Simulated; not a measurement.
Input (PBE0/def2-TZVP):

Input:
```yaml
crystal:
  periodic: [false, false, false]
  atoms:
    - {symbol: Na, position_ang: [-0.00000000, -0.00000000, -2.00393820]}
    - {symbol: Na, position_ang: [0.00000000, 0.00000000, 2.00393820]}
basis:
  gaussian:
    orbitals: def2-TZVP
hamiltonian:
  xc: {name: PBE0}
total_charge: 1
magnetization: {spin_polarized: true, initial_magnetization: 1}
relax: {f_tol: 0.003, max_steps: 100}
```

End of the output:

```
mean field evaluation 32: about -8821.7984 eV, gradient 1.7e-5 eV
mean field -8821.79843940 eV, -324.1951130184 hartree, gradient 1.7e-5 eV, S^2 0.750022; 0 other end points of the search recorded, 0 dependent functions left out
the calculation of the forces begins
reference -8821.79847489 eV, -324.1951143224 hartree; 11, 10 occupied and 53, 54 virtual orbitals, 572 factors
relax step   5: F+E_penalty+E_count = -8821.79843940 eV  Δ(F+E_penalty+E_count) = -7.802e-5 eV  max|allowed force component| = 4.069e-4 eV/Å  Δτ_max = 0.0083 Å  (18 SCF iters, accepted)
integrals: 0.02 GiB planned
572 factors; their error is unknown
mean field: 0.19 GiB planned
mean field -8821.79843940 eV, -324.1951130184 hartree, gradient 1.7e-5 eV, S^2 0.750022; 1 other end points of the search recorded, 0 dependent functions left out
the calculation of the forces begins
reference -8821.79847489 eV, -324.1951143224 hartree; 11, 10 occupied and 53, 54 virtual orbitals, 572 factors
Total energy: -8821.79847489 eV, -324.1951143224 hartree
Atom 0 at    -0.000000    -0.000000    -1.825092 Å, force    -0.000000    -0.000000     0.000407 eV/Å
Atom 1 at     0.000000     0.000000     1.825092 Å, force     0.000000    -0.000000    -0.000407 eV/Å
Dipole moment:    -0.000000     0.000000    -0.000000 e Å
```
